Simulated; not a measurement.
Calculated with an electronic-structure code (gas phase, PBE0-D4/def2-TZVP geometries, no zero-point term in ΔE). CCSD(T)/CBS adds triple-zeta CCSD(T) − MP2 to the extrapolated MP2 energy (def2 sets, frozen cores). Functionals use def2-TZVPP. B3LYP here is the variant with VWN-RPA as its local correlation; programs differ in this. def2 core potentials past Kr. For Sb outer-core shells are correlated without core-valence functions, which leaves a few kJ/mol of doubt a bond. Each species was taken in one conformer, which may not be the lowest.

`C[SiH](O)[SbH2]` + `O[SiH2]F` → `C[Si@H](O)[Si@H](O)F` + `[SbH3]`  (formal exchange of groups at the Si–Sb bond)

```csv
level,ΔE (kcal/mol)
B3LYP-D4,9.5
B2PLYP,10.8
PBE,8.4
r2SCAN,9.6
B3LYP,9.6
CCSD(T)/def2-TZVPP,10.5
HF/def2-QZVPP,11.5
MP2/def2-QZVPP,14.3
```

Task: What does CCSD(T)/CBS give? (An estimate is asked.)

Result: The calculation gave: +12.1 kcal/mol. The listed levels differ from it by -2.6, -1.3, -3.7, -2.5, -2.5, -1.6, -0.6, 2.2 kcal/mol.

Largest T1 diagnostic among the species: 0.014.

From PBE to PBE0 (25 % exact exchange), in def2-TZVPP and without D4, ΔE moves by +1.1 kcal/mol.

CCSD(T)/CBS has its own doubt, a few kJ/mol and more with outer-core shells, so smaller differences from it don't rank the levels.

Wall-clock times of runs on species here (4 to 13 atoms): PBE0-D4/def2-TZVPP single point (4 runs), 0.35 to 9 s each on 2 to 4 threads; PBE0-D4/def2-TZVP vibrational analysis (3 runs), 3.5 s to 2.7 min each on 2 threads, plus one NVIDIA H100 GPU for one of the runs. The processor was Arm Neoverse V1 (where recorded). Some hosts and some GPUs were shared with other jobs. The program was a development build.
